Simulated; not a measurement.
Species: neutral plutonium. Configuration: [Rn] 5f6 7s2 (the NIST ground configuration). Method: Dirac Kohn-Sham, PBE, spin-unpolarised, spherical densities, finite nucleus; open shells are shared between the two j in proportion to 2j + 1; Fermi nuclear charge, rms radius 5.8948 fm; computed with a radial shooting solver on a logarithmic mesh with Libxc functionals.

Normalised radial functions P(r) = r R(r) (large component), r in bohr:

r,6s1/2,6p3/2,7s1/2
0.001702,0.0960,0.0033,0.0287
0.002381,0.1124,0.0060,0.0337
0.003332,0.1265,0.0108,0.0379
0.004625,0.1336,0.0188,0.0400
0.006472,0.1273,0.0322,0.0381
0.008985,0.0993,0.0526,0.0297
0.01257,0.0405,0.0824,0.0121
0.01745,-0.0462,0.1180,-0.0139
0.02442,-0.1445,0.1502,-0.0433
0.0339,-0.1992,0.1537,-0.0596
0.04744,-0.1411,0.0941,-0.0422
0.06639,0.0561,-0.0428,0.0169
0.09216,0.2565,-0.1871,0.0768
0.129,0.2041,-0.1866,0.0607
0.179,-0.1610,0.0476,-0.0489
0.2505,-0.3860,0.2943,-0.1148
0.3478,0.0085,0.1469,0.0060
0.4866,0.5418,-0.3142,0.1616
0.6756,0.2592,-0.4054,0.0601
0.9453,-0.6290,0.1528,-0.2029
1.323,-1.0159,0.7545,-0.2197
1.836,-0.6887,0.8285,0.0895
2.57,-0.2421,0.5019,0.4414
3.567,-0.0451,0.1880,0.5602
4.992,-0.0035,0.0393,0.4291
6.929,-0.0001,0.0041,0.2083
9.697,0.0000,0.0002,0.0585
13.46,0.0000,0.0000,0.0086
18.84,0.0000,0.0000,0.0005

6s1/2: eigenvalue -48.658 eV, 5 radial nodes at r = 0.0148, 0.0613, 0.158, 0.346, 0.749 bohr, <r> = 1.42 bohr, 90 % of the charge inside 2.02 bohr. 6p3/2: eigenvalue -20.059 eV, 4 radial nodes at r = 0.0606, 0.170, 0.389, 0.880 bohr, <r> = 1.86 bohr, 90 % of the charge inside 2.70 bohr. 7s1/2: eigenvalue -3.865 eV, 6 radial nodes at r = 0.0148, 0.0612, 0.157, 0.344, 0.729, 1.70 bohr, <r> = 4.13 bohr, 90 % of the charge inside 6.10 bohr.

Timing: the run behind this took 0.31 s on one thread of Arm Neoverse N1. The host was shared, so the time is rough.
